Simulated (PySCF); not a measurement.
The PySCF input:
```python
from pyscf import gto, scf
from pyscf.geomopt import geometric_solver
from pyscf.hessian import thermo

mol = gto.M(
    atom='''
C    -0.989764   -0.450102    0.347065
C    -0.784513    0.731364   -0.390290
N     0.533518    0.868646   -0.569892
C     1.108209   -0.175676    0.026998
N     0.211196   -0.986700    0.588034
H    -1.895148   -0.906868    0.692082
H    -1.486915    1.442999   -0.774475
H     2.165466   -0.343274    0.052754
''',
    basis='3-21g',
    charge=0,
    spin=1,
    verbose=3,
)

def method(m):
    mf = scf.UHF(m)
    return mf

conv, mol_eq = geometric_solver.kernel(method(mol), maxsteps=100, convergence_set='GAU_TIGHT')
print('optimisation converged:', conv)
print(mol_eq.tostring(format='xyz'))
mf = method(mol_eq)
mf.kernel()
hess = mf.Hessian().kernel()
freq = thermo.harmonic_analysis(mf.mol, hess)
thermo.dump_normal_mode(mf.mol, freq)
th = thermo.thermo(mf, freq['freq_au'], 298.15, 101325)
thermo.dump_thermo(mf.mol, th)
```

### Question
What does this run give for the harmonic frequencies (imaginary ones negative), dipole moment?

### Answer

```json
{
 "harmonic frequencies (imaginary ones negative)": "608, 616, 835, 841, 893, 931, 936, 957, 1039, 1166, 1184, 1331, 1376, 1464, 1530, 3443, 3456, 3485 cm⁻¹",
 "dipole_moment": "1.99 D"
}
```

These values belong to the UHF state on which the SCF converged, which isn't shown to be the lowest. It is strongly spin-contaminated: its ⟨S²⟩ of 1.02 lies well above that of a pure doublet, so the frequencies and dipole moment aren't those of a clean doublet state.
